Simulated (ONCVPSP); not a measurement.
## Plane-wave convergence, ONCV potential for tin (Sn)

tin, optimised norm-conserving Vanderbilt (ONCV), made with ONCVPSP 4.0.1 (PBE, scalar-relativistic). Core [Kr], reference 4d10 5s2 5p2. Waves: 5s: rc 2.00 bohr, ncon 5, nbas 8, qcut 3 1/bohr, 2 projectors, debl 0.8 Ha; 5p: rc 1.90 bohr, ncon 3, nbas 6, qcut 4.3 1/bohr, 2 projectors, debl 3.4 Ha; 4d: rc 1.45 bohr, ncon 3, nbas 8, qcut 10.6 1/bohr, 1 projector. Local part: polynomial inside 1.20 bohr (lpopt 5, dvloc0 0 Ha). Core correction: Teter function, fcfact 1.75, rcfact 1.35.

Task: For each optimised wave give the share of its norm inside rc, the residual kinetic energy above qcut (Ha) and the cutoffs (Ha) for errors of 10, 1, 0.1 and 0.01 mHa per electron.

Result:

```csv
wave,norm inside rc,residual KE,10 mHa,1 mHa,0.1 mHa,0.01 mHa
5s,0.356,6.0e-03,4.0,10.3,23.1,29.8
s projector 2,0.159,9.2e-03,4.4,25.7,50.7,58.0
5p,0.118,1.0e-04,1.5,5.1,9.9,46.0
p projector 2,0.125,1.7e-02,18.4,46.1,89.3,not reached
4d,0.808,2.7e-07,31.6,39.0,45.3,49.9
```

The occupied waves need 39 Ha and 45 Ha for 1 and 0.1 mHa. Note: ghosts flagged at negative energy: s at -80.6 eV; GHOST(+) flagged for p at 53.4 eV. A true bound ghost makes a file unfit for plane-wave use. 1 of 4 tests not solved or not reliable.

Time and hardware: the ONCVPSP run behind this took 4.8 s (wall time) on one thread (processor not recorded).
